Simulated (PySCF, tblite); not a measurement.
Isomers of C4H11FOSi, one GFN2-xTB conformer each. Single-point energies are computed at PBE0/pcSseg-1 (PySCF, gas phase, no added dispersion term), electronic only.

**Question.** Rank them by PBE0/pcSseg-1 energy, lowest first (kJ/mol).
A. `[CH3:1][O:2][SiH2:3][C:4]([CH3:5])([CH3:6])[F:7]` with C1–O2–Si3–C4 178°, O2–Si3–C4–C5 168°
B. `[CH3:1][CH:2]([CH3:3])[O:4][Si@H:5]([CH3:6])[F:7]` with C1–C2–O4–Si5 159°, C2–O4–Si5–C6 177°
C. `[CH3:1][O:2][SiH2:3][CH2:4][CH2:5][CH2:6][F:7]` with C1–O2–Si3–C4 -179°, O2–Si3–C4–C5 -177°, Si3–C4–C5–C6 -178°, C4–C5–C6–F7 -178°
D. `[CH3:1][C:2]([CH3:3])([CH2:4][F:5])[O:6][SiH3:7]` with C1–C2–C4–F5 -52°, C1–C2–O6–Si7 71°

**Answer.** B (0.0), A (255.8), C (257.4), D (259.0).

As drawn, the lowest has an Si–F bond and an Si–C bond, which the highest lacks. Neighbours about 10 kJ/mol apart or less (CO[SiH2]C(C)(C)F and CO[SiH2]CCCF; CO[SiH2]CCCF and CC(C)(CF)O[SiH3]) can change places with a better method, another conformer or zero-point energy. GFN2-xTB itself gives, in the same order: 0.0, 191.5, 196.7, 136.7. Both levels put the same isomer lowest; measured from each level's own lowest isomer, the values differ by up to 122.3 kJ/mol (CC(C)(CF)O[SiH3]: 136.7 against 259.0).

**Question.** Which frontier levels, dipoles and rotational constants go with these structures?

**Answer.** 
```csv
SMILES,"HOMO (eV, PBE0/pcSseg-1)",LUMO (eV),dipole (D),"A, B, C (MHz)"
CC(C)O[Si@H](C)F,-8.40,1.44,1.49,"3547, 1304, 1052"
CO[SiH2]C(C)(C)F,-7.90,0.66,2.26,"3808, 1247, 1179"
CO[SiH2]CCCF,-8.13,0.63,2.50,"11008, 613.8, 594.0"
CC(C)(CF)O[SiH3],-8.02,0.64,1.75,"2560, 1788, 1391"
```

**Question.** What happens when harmonic zero-point energies from GFN2-xTB frequencies are added?

**Answer.** 
| SMILES | ZPE (kJ/mol) | electronic (kJ/mol) | with ZPE (kJ/mol) |
| --- | --- | --- | --- |
| CC(C)O[Si@H](C)F | 380.7 | 0.0 | 0.0 |
| CO[SiH2]C(C)(C)F | 372.4 | 255.8 | 247.6 |
| CO[SiH2]CCCF | 374.9 | 257.4 | 251.7 |
| CC(C)(CF)O[SiH3] | 368.8 | 259.0 | 247.1 |

The zero-point energies span 11.9 kJ/mol. The lowest isomer stays, but the order above it changes.

Wall times with 18 atoms in the input: PBE0/pcSseg-1 NMR shielding in PySCF (4 runs), 21 to 35 s each. They ran on one thread of Intel Xeon Platinum 8581C (where recorded). Some hosts were shared with other jobs.
